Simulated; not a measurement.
Species: Mc I. Configuration: [Rn] 5f14 6d10 7s2 7p2 7d1 (a chosen configuration; the ground configuration is not known). Method: Dirac Kohn-Sham, PBE, spin-unpolarised, spherical densities, finite nucleus; open shells fill j = l - 1/2 first; Fermi nuclear charge, rms radius 6.1 fm (estimated from 0.836 A^(1/3) + 0.57 fm); computed with a radial shooting solver on a logarithmic mesh with Libxc functionals.

Unscreened Slater integrals over Kohn-Sham orbitals (cm^-1). Large and small components are both included. Empty in this configuration: 7p3/2.

integral,value
"F0(7d3/2,7d3/2)",20833
"F2(7d3/2,7d3/2)",10676
"F0(7d3/2,7p1/2)",27303
"G1(7d3/2,7p1/2)",1817.6
"F0(7d3/2,7s1/2)",27423
"G2(7d3/2,7s1/2)",595.16
"F0(7d3/2,6d5/2)",27556
"F2(7d3/2,6d5/2)",2179.7
"G2(7d3/2,6d5/2)",276.78
"G4(7d3/2,6d5/2)",229.25
"F0(7d3/2,7p3/2)",26863
"F2(7d3/2,7p3/2)",7266.1
"G1(7d3/2,7p3/2)",5492.7
"G3(7d3/2,7p3/2)",3264.2
"F0(7p1/2,7p1/2)",80274
"F0(7p1/2,7s1/2)",86864
"G1(7p1/2,7s1/2)",57950
"F0(7p1/2,6d5/2)",94511
"G3(7p1/2,6d5/2)",21789
"F0(7p1/2,7p3/2)",65715
"G2(7p1/2,7p3/2)",28305
"F0(7s1/2,7s1/2)",95816
"F0(7s1/2,6d5/2)",107480
"G2(7s1/2,6d5/2)",38381
"F0(7s1/2,7p3/2)",68746
"G1(7s1/2,7p3/2)",27388
"F0(6d5/2,6d5/2)",129950
"F2(6d5/2,6d5/2)",69412
"F4(6d5/2,6d5/2)",46771
"F0(6d5/2,7p3/2)",71770
"F2(6d5/2,7p3/2)",22494
"G1(6d5/2,7p3/2)",9029.8
"G3(6d5/2,7p3/2)",7361.6
"F0(7p3/2,7p3/2)",57635
"F2(7p3/2,7p3/2)",30847

Time and hardware: the run behind this took 0.23 s on one thread (processor not recorded).
